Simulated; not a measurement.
Reactions of CH$_{9}$NSi$_{2}$, SMILES `[SiH3]CN[SiH3]`.

Computed with an electronic-structure code on PBE0-D4/def2-TZVP structures; ΔE is electronic, products minus reactants. CCSD(T)/CBS is the MP2 limit (def2-TZVPP, def2-QZVPP) plus CCSD(T) − MP2 in def2-TZVPP, frozen cores. This one scheme is used for every species, atoms too. For atomizations the MP2-based limit and the directly extrapolated one differ by several kJ/mol either way, and by 10 to 25 for some Ge, Se and Sn compounds, so smaller differences from it don't rank the levels. Open shells (•) are unrestricted, without spin–orbit coupling. Spin–orbit coupling would lower the free atoms: a little for C, Si. Each species was taken in one conformer, which may not be the lowest.

Order these by ΔE at CCSD(T)/CBS, lowest first. (Best estimate.)
A. `[SiH3]CN[SiH3]` → C• + 9 H• + N• + 2 Si•
B. `[SiH3]CN[SiH3]` → `[CH2]` (triplet) + `[SiH3]N[SiH3]`
C. `[SiH3]CN[SiH3]` + `OBC=S` → `[SiH3]OBC=S` + `CN[SiH3]`
D. `[SiH3]CN[SiH3]` → `CN[SiH3]` + `[SiH2]`
E. `[SiH3]CN[SiH3]` → `NC([SiH3])[SiH3]`
F. `[SiH3]CN[SiH3]` → `[CH2][SiH3]`• + `[NH][SiH3]`•
G. `[SiH3]CN[SiH3]` + `CC(N)S` → `CC(S)N[SiH3]` + `NC[SiH3]`
H. `[SiH3]CN[SiH3]` + `[OH][Al]([Cl])[Cl]` → `[SiH3][O][Al]([Cl])[Cl]` + `CN[SiH3]`

H (-28.9 kcal/mol), C (-23.0 kcal/mol), G (-2.3 kcal/mol), E (+12.4 kcal/mol), D (+53.1 kcal/mol), B (+77.9 kcal/mol), F (+90.4 kcal/mol), A (+1011.4 kcal/mol).

Largest T1 diagnostic: 0.016, for `OBC=S`.

Wall times of runs on species here (3 to 14 atoms): PBE0-D4/def2-TZVPP single point (15 runs), 0.25 to 5.5 s each on 2 to 4 threads; PBE0-D4/def2-TZVP vibrational analysis (14 runs), 0.9 s to 3.2 min each on 2 to 4 threads, plus one NVIDIA H100 GPU for one of the runs. They ran on various AMD EPYC, Arm Neoverse and Intel Xeon processors (where recorded). Some hosts and some GPUs were shared with other jobs. The program was a development build.
